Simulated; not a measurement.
Coupled-cluster diagnostics for Ru₂H₂⁻ (the lowest doublet isomer of a short search).

Geometry of the doublet (PBE0-D4/def2-TZVPD):

Cartesian coordinates in Å:
```
Ru -0.110 0.566 -0.410
Ru 0.684 -0.962 1.295
H 0.358 0.319 -2.007
H -0.932 0.077 1.123
```

In the def2 sets Ru takes a core potential; there is no spin–orbit coupling. Correlated methods freeze no core orbitals; core or outer-core shells of Ru are correlated, in sets that lack core-valence functions. The structure comes from a short search, and lower isomers may exist.

Geometry of the charge -1 quartet (PBE0-D4/def2-TZVPD):

```xyz
4

Ru   -0.5031    0.9109   -0.3403
Ru    0.2278   -0.8182    0.6910
H     0.6702    2.0199   -0.3043
H    -0.3950   -2.1126   -0.0464
```

(1) Estimate the CCSD(T) correlation energy, the shares of MP2 and (T), T1 and the reference's ⟨S²⟩ for: charge -1, quartet, own geometry in def2-TZVPPD; and the rough time on 4 threads of AMD EPYC on a shared host.

Answers

(1) 
| state | basis | correlation (eV) | MP2 share (%) | (T) share (%) | T1 | ⟨S²⟩ (pure) | wall time | remarks |
| --- | --- | --- | --- | --- | --- | --- | --- | --- |
| charge -1, quartet, own geometry | def2-TZVPPD | -35.440 | 93.8 | 6.1 | 0.102 | 5.05 (3.75) | 8.4 min | large T1, spin-contaminated |
Customary marks for T1 are 0.02 (closed shells), 0.045 (open shells) and about 0.05 (3d metals). T1 exceeds 0.02 in 1 of 1 rows and 0.045 in 1; the higher it lies, the less the single-reference result can be trusted.
